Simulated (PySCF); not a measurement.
## Correlation energy of Cf (californium, neutral)

[Rn] 5f10 7s2, one real determinant. Calculation: PySCF 2.14, in cc-pVDZ-X2C; the spin-free X2C one-electron Hamiltonian (Gaussian nucleus). Frozen: [Xe] 4f14 5d10; 20 electrons correlated.

```csv
level,correlation energy (mhartree)
CCSD,-651.58
(T),-24.44
CCSD(T),-676.02
```

Diagnostics: T1 = 0.019, D1 = 0.0764, largest double amplitude 0.077.

The real determinant used has ⟨L²⟩ near 34 against 42 for a pure I term, so it mixes terms. Spin-orbit coupling, absent here, splits the open shell strongly.

Cost of the coupled-cluster step: about 60 core-seconds, for 20 correlated electrons.

The reference is one real determinant that mixes LS terms of this configuration.
